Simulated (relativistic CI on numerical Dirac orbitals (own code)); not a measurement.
## Slater and spin-orbit integrals, Ac70+

Method of calculation: Dirac-Coulomb-Breit CI, separate exchange-only KLI orbitals for each configuration, model QED, unscaled Slater integrals (own radial code, finite nucleus).

Slater integrals F^k, G^k are unscaled and averaged over j, outside the closed core [Ne]; ζ comes from projecting the Hamiltonian with its Breit term on Σ l·s of the shell.

- 3s2.3p6.3d: ζ(3d) = 588500 cm⁻¹; <r>(3d) = 0.1318, <r^2>(3d) = 0.02007 (bohr units).
- 3s2.3p5.3d2: ζ(3p) = 4.5561e+06, F^2(3d,3d) = 777230, F^4(3d,3d) = 502930, F^2(3p,3d) = 667570, G^1(3p,3d) = 699070, G^3(3p,3d) = 469350, ζ(3d) = 585010 cm⁻¹; <r>(3p) = 0.1466, <r^2>(3p) = 0.02504, <r>(3d) = 0.1319, <r^2>(3d) = 0.02011 (bohr units).
- 3s.3p6.3d2: F^2(3d,3d) = 776970, F^4(3d,3d) = 502760, G^2(3s,3d) = 556770, ζ(3d) = 587140 cm⁻¹; <r>(3s) = 0.1465, <r^2>(3s) = 0.02463, <r>(3d) = 0.132, <r^2>(3d) = 0.02012 (bohr units).

Question: Give the Racah parameters of the d shell in 3s2.3p5.3d2.

Answer: B = F²/49 − 5F⁴/441 = 10160 cm⁻¹ and C = 35F⁴/441 = 39915 cm⁻¹.

Averages of the first 10 configurations, taken without configuration mixing, which lowers the lowest level and can move excited configurations by several eV; other configurations of the list can lie among them:

```tsv
Configuration	Parity	States	Average energy above the lowest level (eV)
3s2.3p6.3d	even	10	110.4
3s2.3p5.3d2	odd	270	847.0
3s.3p6.3d2	even	90	1710.5
3s2.3p6.4s	even	2	3281.9
3s2.3p6.4p	odd	6	3615.7
3s2.3p6.4d	even	10	3917.3
3s2.3p5.3d.4s	odd	120	4005.4
3s2.3p6.4f	odd	14	4091.7
3s2.3p5.3d.4p	even	360	4339.6
3p6.3d3	even	120	3325.3
```

Cost: the calculation behind this took 0.81 s on one thread of Arm Neoverse N1. The host was shared, so the time is rough.
